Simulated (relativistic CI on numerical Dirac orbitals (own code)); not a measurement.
**Hyperfine structure of Ac LIV, mass number 227**

Computed by Dirac-Coulomb-Breit CI, separate exchange-only KLI orbitals for each configuration, model QED (radiative potential, 1s self-energy scaled to tabulated hydrogen-like ionisation energies), unscaled Slater integrals (own radial code, finite nucleus).

CI space (outside the closed core [Ar] 3d10): 4s2 4p6, 4s2 4p5 4d, 4s2 4p5 4f, 4s 4p6 4d, 4s 4p6 4f, 4p6 4d 4f, 4s2 4p5 5s, 4p6 4d2, 4p5 4d3, 4p5 4d2 4f, 4p5 4d2 5s, 4p6 4f2, 4p5 4d 4f2, 4p5 4f3, 4p5 4f2 5s. Double excitations out of closed p, d and f shells are left out; levels of such configurations are missing from the list, as are those of other unlisted configurations, and high levels can miss mixing partners.

Nuclear spin I = 3/2, μ = 1.1 μN, Q = 1.74 b (tables of Stone and Pyykkö). The electronic factors are computed for point nuclear moments, without core polarisation or the Bohr-Weisskopf and QED corrections.

```
           Level   E (eV)  A (GHz)  B (GHz)
4s2 4p5 4d 3P°_1  209.800    61.65      133
4s2 4p5 4d 3F°_3  212.496    67.17     -371
4s2 4p5 4d 3D°_2  214.493    67.13    -18.1
4s2 4p5 4d 3F°_4  259.296    44.28     -360
4s2 4p5 4d 3D°_3  269.767    38.25      159
4s2 4p5 4d 1P°_1  292.708   -32.73    0.195
4s2 4p5 4d 3F°_2  460.717    315.6     96.7
 4s2 4p5 4f 3D_1  507.898   -68.96    -35.9
```

Levels with J = 0, under 50 % of one LS term, or S terms without an open s electron are left out. Small factors come from cancelling terms and can be off by tens of per cent or more.

At this charge energies of transitions that change n are usually good to better than 1 %, and those within a shell (Δn = 0) to a few per cent.

(1) Give the hyperfine levels of 4s2 4p5 4d 3F°_2 relative to its centre of gravity.

Answers

(1) With K = F(F + 1) − I(I + 1) − J(J + 1), E = AK/2 + B[¾K(K + 1) − I(I + 1)J(J + 1)]/[2I(2I − 1)J(2J − 1)]: F = 1/2: -1335, F = 3/2: -946.7, F = 5/2: -218.2, F = 7/2: 970.9 GHz.

LS names give the leading component of a level, which can be under half, so a name can repeat, a term be missing and a line seem to break the LS rules.

Cost: the run behind this took 1.6 s (wall time) on one thread of Intel Xeon 6975P-C (Granite Rapids). The host was shared with other jobs, which can slow a run.
